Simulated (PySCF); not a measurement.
Structure with atom numbers: `[CH:1]#[C:2][p:3]1[c:4]([CH3:5])[cH:6][cH:7][c:8]1[SiH3:9]` (H(Xn): hydrogen on atom n).

Computed data (PySCF): structure optimised with GFN2-xTB, NMR shieldings at PBE0/pcSseg-1/GIAO. One conformer, non-relativistic, isolated molecule, one averaged value for each set of equivalent atoms.

Shifts are taken against calculated references (same method and geometry level): TMS for ¹³C (σref 186.93).

Question: Do the ¹³C shifts follow the atomic charges (in e)? Tabulate both.

Answer: 
```csv
atoms,hybridisation,δ (ppm),σ para (ppm),Hirshfeld,IAO,Mulliken,ESP-fitted
C4,sp2,171.8,-253,-0.03,-0.15,-0.58,+0.23
C7,sp2,159.3,-225,-0.04,-0.13,+0.00,-0.09
C8,sp2,147.5,-227,-0.15,-0.48,-0.66,-0.19
C6,sp2,143.0,-209,-0.06,-0.18,+0.01,-0.26
C1,sp,102.0,-177,-0.10,-0.21,-0.37,-0.44
C2,sp,81.3,-163,-0.11,-0.26,+0.00,+0.08
C5,sp3,19.9,-76,-0.12,-0.42,-0.13,-0.62
```

Correlation coefficients of δ with charge over these carbons: Hirshfeld +0.55, IAO +0.50, Mulliken -0.35, ESP-fitted +0.65; with the paramagnetic shielding -0.99. Among the 4 sp2 carbons alone: Hirshfeld +0.63, IAO +0.46, Mulliken -0.32, ESP-fitted +0.97. With so few points, grouped by hybridisation, these coefficients are fragile. Charge is one influence among several: hybridisation and low-lying excitations act through the paramagnetic term.

Shifts are as computed. Against solution values, carbons near 30 ppm lie about +3 ppm off and those near 130 ppm about +5 ppm. Of 1211 compounds with measured shifts, 218 miss one by over three times the rms of a fit or turn the order of signals round; such compounds aren't used in these exercises.

Cost: the PBE0/pcSseg-1 NMR shielding run behind this (18 atoms in its input) took 41 s of wall time on one thread (processor not recorded).
